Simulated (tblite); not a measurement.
C6H12N (doublet state).
Numbering: `[CH3:1][C@@H:2]([NH2:3])[C@@H:4]1[CH:5][CH2:6][CH2:7]1` (hydrogens: H8, H9, H10 on C1; H11 on C2; H12, H13 on N3; H14 on C4; H15 on C5; H16, H17 on C6; H18, H19 on C7)

Structure optimised with GFN2-xTB, isolated species. This method treats the open shell by occupation alone, without spin polarisation.

Task: List the bond lengths, angles and torsions at this level.

Result: 
```csv
bond,length (pm),order
C1–C2,152.5,single
C2–N3,144.9,single
C2–C4,155.9,single
C4–C5,147.9,single
C5–C6,148.3,single
C6–C7,154.1,single
C4–C7,154.6,single
"C1–H8, C1–H9, C1–H10",108.7,single
C2–H11,109.7,single
"N3–H12, N3–H13",101.4,single
C4–H14,110.0,single
C5–H15,107.1,single
C6–H16,109.6,single
C6–H17,109.5,single
C7–H18,108.8,single
C7–H19,108.8,single
```

Bonds in one row agree within 1 pm and their mean is given. Orders are formal, as drawn. A selection of angles:
```csv
angle,degrees
C2–C1–H8,111.1
C2–C1–H9,110.0
H8–C1–H9,108.7
H8–C1–H10,108.2
C1–C2–N3,109.2
C1–C2–C4,112.2
C1–C2–H11,108.4
N3–C2–C4,112.8
N3–C2–H11,107.1
C4–C2–H11,107.0
C2–N3–H12,110.3
C2–N3–H13,111.0
H12–N3–H13,108.0
C2–C4–C5,116.7
C2–C4–C7,117.0
C2–C4–H14,106.1
C5–C4–C7,88.1
C5–C4–H14,115.0
C7–C4–H14,113.7
C4–C5–C6,94.3
C4–C5–H15,132.5
C6–C5–H15,132.6
C5–C6–C7,88.1
C5–C6–H16,115.6
C5–C6–H17,115.7
C7–C6–H16,114.8
C7–C6–H17,115.1
H16–C6–H17,107.0
C6–C7–H18,114.5
C6–C7–H19,114.1
C4–C7–C6,89.4
C4–C7–H18,115.1
C4–C7–H19,114.0
H18–C7–H19,108.8
```

Dihedral angles: C1–C2–C4–C5 46° (synclinal); C2–C4–C5–C6 -117° (anticlinal); C4–C5–C6–C7 -2° (synperiplanar); C5–C6–C7–C4 2° (synperiplanar); C2–C4–C7–C6 117° (anticlinal).

The C–C distances run from 1.479 Å (C4–C5, drawn single) to 1.559 Å (C2–C4, drawn single), a spread of 0.080 Å. The 4-membered ring C4–C5–C6–C7 has internal angles of 88.1° to 94.3° (sum 360°, against 360° for a flat polygon); it is almost planar, 0.02 Å rms from its mean plane, widest ring torsion 2°. Of the pairs four or more bonds apart, C5···H9 is among the closest relative to their van der Waals radii: 2.63 Å, 91 % of the sum of Bondi's values. C5 (carbon bonded to 2 C and H) is planar (angles 132.6°, 132.5° and 94.3°, sum 359.5°, 0.05 Å off the plane of its three neighbours). N3 (nitrogen bonded to C and 2 H) is pyramidal (angles 111.0°, 110.3° and 108.0°, sum 329.2°, 0.37 Å off the plane of its three neighbours).

Point group: C1 (no symmetry element, even within 0.4 Å). Its GFN2-xTB frequencies are all real (lowest 82 cm⁻¹). Torsions: C1–C2–N3–H 63° and -177°, C1–C2–C4–C5 46°. 3 starts were optimised and ended at 0.00, 1.01 and 1.02 kcal/mol (GFN2-xTB); the lowest of these is shown.

One conformer stands for the species.

These are computed values.

Wall-clock times with 19 atoms in the input: GFN2-xTB harmonic vibrations run, 0.55 s; GFN2-xTB geometry optimisation, 0.73 s. They ran on one thread of Arm Neoverse V1. The times give a sense of scale, and aren't a controlled comparison. The hosts were shared with other jobs.
